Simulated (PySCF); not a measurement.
A survey of $^{33}$S NMR shifts

Calculated, not measured (PySCF 2.14.0 with density-fitted response routines): geometry from GFN2-xTB, NMR shieldings at PBE0/pcSseg-1/GIAO. Equivalent nuclei averaged, no relativistic terms, a single conformation, no solvent.

Shieldings were converted by a linear fit to measured shifts: $^{33}$S: δ = 158.28 − 0.937σ (rms 33.3 ppm, 20 shifts vs sulfate, solution or neat liquid). Occasional misses reach two or three times the rms, and more in compound classes unlike the fitted ones.

(1) Give the $^{33}$S shifts of `C=NC1=C[SiH2]S1`, `C[C@@H]([SiH3])S[SiH2]O[SiH3]`, `O[Si@H](CC[SiH3])[SiH2]S`.

(2) Match the shifts 517, -385, -446, -578 ppm to `COCS[SiH2][SiH2][SiH3]`, `CO[C@@H]([SiH2]C=C=O)C(C)=S`, `[H]/N=C\C1=C[SiH2]S1`, `CC[Si@](O)([SiH3])S[SiH3]`.

Answers

(1) 
```tsv
compound	environment	δ (ppm)
C=NC1=C[SiH2]S1	sulfur bonded to C, Si, in a 4-membered ring	-383
C[C@@H]([SiH3])S[SiH2]O[SiH3]	sulfur bonded to C, Si	-401
O[Si@H](CC[SiH3])[SiH2]S	sulfur bonded to Si, H	-591
```

(2) 517: CO[C@@H]([SiH2]C=C=O)C(C)=S (thione sulfur); -385: [H]/N=C\C1=C[SiH2]S1 (sulfur bonded to C, Si, in a 4-membered ring); -446: COCS[SiH2][SiH2][SiH3] (sulfur bonded to C, Si); -578: CC[Si@](O)([SiH3])S[SiH3] (sulfur bonded to 2 Si).

Timing: 7 timed runs behind this (PBE0/pcSseg-1 NMR shielding; inputs of 11 to 20 atoms) took 30 s to 1.9 min of wall time each (median 72 s), on one thread of Arm Neoverse N1. The hosts were shared, so the times are rough.
